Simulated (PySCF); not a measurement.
**C3H8N2Si: core ionisation energies**

Compound: C3H8N2Si.
Z-matrix (Å and degrees, GFN2-xTB geometry), rows numbered from 1:
```
C 
C   1  1.3309
C   2  1.4463  1  122.82
N   3  1.2784  2  129.74  1  -179.92
N   4  1.3352  3  123.32  2    -0.03
Si  5  1.7381  4  119.56  3  -179.93
H   1  1.0774  2  121.38  3     0.01
H   1  1.0765  2  122.07  3   179.99
H   2  1.0837  1  119.13  3   179.99
H   3  1.0828  2  116.58  1     0.04
H   5  1.0175  4  117.83  3    -0.04
H   6  1.4639  5  102.44  4  -179.90
H   6  1.4620  5  109.53  4    60.93
H   6  1.4619  5  109.39  4   -60.73
```

Method: delta-SCF UKS SCAN, pcX-2 on the ionised atom, pcseg-1 elsewhere, spin-free X2C in PySCF 2.14.0. Vertical ΔSCF values, vacuum level as zero.

Q: List the computed XPS lines with their assignment.

A: 
```csv
atom(s),bonded to,level,binding energy (eV),2p1/2 (eV),above the level's lowest (eV),count
Si6,N and 3 H,Si 2p3/2,107.04,107.67,0.00,1
C1,C (double bond) and 2 H,C 1s,289.85,–,0.00,1
C2,"C (double bond), C and H",C 1s,290.67,–,+0.82,1
C3,"N (double bond), C and H",C 1s,290.75,–,+0.90,1
N4,N and C (double bond),N 1s,405.17,–,0.00,1
N5,"N, H and Si",N 1s,405.25,–,+0.08,1
Si6,N and 3 H,Si 1s,1846.85,–,0.00,1
```

The listed C 1s values span 0.90 eV, from C1 (bonded to C (double bond) and 2 H) to C3 (bonded to N (double bond), C and H). The widest gap between neighbouring values is 0.82 eV, between 289.85 and 290.67 eV.

The 2 N 1s values lie within 0.08 eV of each other; Gaussian lines of 0.5 eV full width would blend them into one maximum.

Q: Which effective nuclear charge Zeff reproduces each element's mean 1s value in the hydrogen-like formula E = 13.606 eV × Zeff²?

A: C (Z = 6): mean 290.4 eV, Zeff = 4.62, Z − Zeff = 1.38; N (Z = 7): mean 405.2 eV, Zeff = 5.46, Z − Zeff = 1.54; Si (Z = 14): mean 1846.9 eV, Zeff = 11.65, Z − Zeff = 2.35. Means run over the listed sites, weighted by atom count.

Spin contamination (⟨S²⟩ against 0.75 for a pure doublet) is marked for C 1s of C2 (0.93) and N 1s of N4 (0.86), which makes these values less certain. Spin–orbit and ligand-field terms were added within each 2p shell after the spin-free SCF. 2p1/2 minus 2p3/2 (ligand field included): Si 0.62 eV. One conformer (not necessarily the lowest) at the GFN2-xTB geometry, without solvent, vibrations or thermal averaging.

The PySCF run behind this (14 atoms in its input) took 4.9 min on one thread (processor not recorded).
